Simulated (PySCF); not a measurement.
Calculation: ωB97X-D3(BJ)/def2-TZVP // PBE0-D3(BJ)/def2-SVP in PySCF. Isolated molecules, 0 K electronic values unless said otherwise. One relaxed conformer stands for a flexible species; it need not be the lowest. Excitations are Tamm–Dancoff values on a coarser integration grid. The basis has no diffuse functions, so Rydberg states are missing or too high.

Reference species (SMILES): `s1c(-c2occc2)ccc1` (O–C–C–S torsion 180°) (neutral, multiplicity 1).

- hole reorganisation energy (four-point): 0.408 eV
- HOMO: -7.92 eV
- brightest of the four lowest singlets (TDA): 4.66 eV

Changed species: `F[Si]1(F)C=CC=C1c1cccs1` (Si–C–C–S torsion 180°) (E = [Si](F)(F); the reference has E = O).

### Question
Predict the effect on the hole reorganisation energy (four-point), HOMO and brightest of the four lowest singlets (TDA).

### Answer
the hole reorganisation energy (four-point) goes up by 0.118 eV, to 0.526 eV; the HOMO drops by 0.37 eV, to -8.29 eV; the brightest of the four lowest singlets (TDA) falls by 0.98 eV, to 3.68 eV.
